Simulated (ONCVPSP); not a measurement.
plutonium (Pu): variants of one ONCV potential

Base potential:

```json
{
  "Element": "Pu",
  "Generator": "ONCVPSP 4.0.1",
  "Type": "optimised norm-conserving Vanderbilt (ONCV)",
  "Functional": "PBE",
  "Relativity": "scalar-relativistic",
  "Frozen core": "[Xe] 4f14 5d10",
  "Valence charge": "16",
  "Reference configuration": "5f5 6s2 6p6 6d1 7s2",
  "Partial waves": "6s+7s: rc 2.50 bohr, ncon 5, nbas 8, qcut 4.8 1/bohr, 2 projectors; 6p: rc 2.95 bohr, ncon 5, nbas 9, qcut 5 1/bohr, 1 projector; 6d: rc 3.95 bohr, ncon 5, nbas 10, qcut 3.1 1/bohr, 2 projectors, debl 2.8 Ha; 5f: rc 1.85 bohr, ncon 4, nbas 9, qcut 10.4 1/bohr, 2 projectors, debl 2.8 Ha",
  "Local potential": "polynomial inside 1.35 bohr (lpopt 2, dvloc0 -1 Ha)",
  "Core correction": "polynomial model core, fcfact 0.6"
}
```

Cutoffs, loose and tight: the cutoffs (Ha) at which the residual kinetic energy of the hardest occupied pseudo-wave falls to 1 and 0.1 mHa per electron. They do not see the model core or the augmentation charge, which bear on the density cutoff. Test errors are all-electron minus pseudo excitation energies from the reference, over the configurations 5f6 6s2 6p6 6d0 7s2; 5f6 6s2 6p6 6d0 7s1; 5f6 6s2 6p6 6d0 7s0; 5f6 6s2 6p6 6d0 7s1.5. A dash means not determined; rows that change the core or the reference have their own tests.

A true bound ghost makes a file unfit for plane-wave use even where its test errors are small: the radial tests pick states by their node count and pass the ghost by.

| change | outcome | cutoff, loose | cutoff, tight | bound ghosts | GHOST(+) flags above zero | largest test error (meV) |
| --- | --- | --- | --- | --- | --- | --- |
| base | generated | 39 Ha | 44 Ha | none | s, d | -30 |
| d: qcut 1.9 | generated | 39 Ha | 44 Ha | d | s, d | -131 |
| d: qcut 2.1 | generated | 39 Ha | 44 Ha | d | s, d | -115 |
| d: qcut 2.4 | generated | 39 Ha | 44 Ha | none | s, d | -86 |
| d: qcut 2.7 | generated | 39 Ha | 44 Ha | none | s, d | -59 |
| d: qcut 3.4 | generated | 39 Ha | 44 Ha | d | s | -14 |
| d: qcut 4.1 | generated | 39 Ha | 44 Ha | none | s | +19 |
| d: qcut 4.4 | generated | 39 Ha | 44 Ha | none | s | +24 |
| d: qcut 4.6 | generated | 39 Ha | 44 Ha | none | s | +25 |

(1) What comes out with this change to the base: d: qcut 3.7?

## Answers

(1) outcome: generated; cutoff, loose: 39 Ha; cutoff, tight: 44 Ha; bound ghosts: none; GHOST(+) flags above zero: s, d; largest test error (meV): +11.

Reading the sweep of the qcut of the d channel (base included, trends over the rows without a ghost): The loose cutoff stays near 39 Ha. The median size of the test errors (rows with all tests solved) is not monotonic: lowest 3.8 meV at 3.7 1/bohr, highest 76.9 meV at 2.4 1/bohr. Bound ghosts are found at 1.9, 2.1, 3.4 1/bohr.

Run times: 10 timed runs behind this took 6.6 to 7.6 s of wall time each (median 7.4 s), on one thread (processor not recorded).
